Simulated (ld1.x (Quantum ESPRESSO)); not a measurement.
# beryllium (Be): PAW pseudisation with PBEsol, scalar-relativistic reference atom.

```json
{
  "Element": "Be",
  "Generator": "ld1.x (Quantum ESPRESSO) 7.5",
  "Type": "PAW",
  "Functional": "PBEsol",
  "Relativity": "scalar-relativistic",
  "Frozen core": "none",
  "Valence charge": "4",
  "Reference configuration": "1s2 2s1.5 2p0.5",
  "Partial waves": "1s (bound): rcut 0.65, rcutus 0.75 bohr; 2s (bound): rcut 0.65, rcutus 0.75 bohr; 2p (bound): rcut 3.40, rcutus 3.95 bohr; 2p channel at 1.15 Ry: rcut 3.40, rcutus 3.95 bohr",
  "Local potential": "all-electron potential smoothed inside 3.60 bohr (lloc = -2)",
  "Core correction": "none",
  "Augmentation charge": "BESSEL, radius 0.70 bohr"
}
```

Q: Does the generator finish with these settings?

A: Yes, a potential is produced.

Q: Estimate the cutoffs (Ry, on a coarse ladder) from which the occupation-weighted sum of valence levels, in a spherical-Bessel basis at the reference potential, stays within 10 and 1 mRy of its value at 400 Ry.

A: 120 Ry and 180 Ry.

Q: Does the potential have ghost states?

A: No extra level below or beside the all-electron valence levels (s, p, d, f tested).

Q: Is the overlap operator S = 1 + Σ q|β⟩⟨β| positive definite (Bessel basis up to 400 Ry)?

A: Yes: its lowest eigenvalue is 0.81 (s channel).

Q: Which valence shell sets the plane-wave cutoff?

A: 2s: its level needs 160 Ry to come within 1 mRy, against 100 Ry for 1s.

Test run stopped at test 1 of 7 (negative rho).

The run behind this needed 0.44 s of wall time on one thread (processor not recorded).
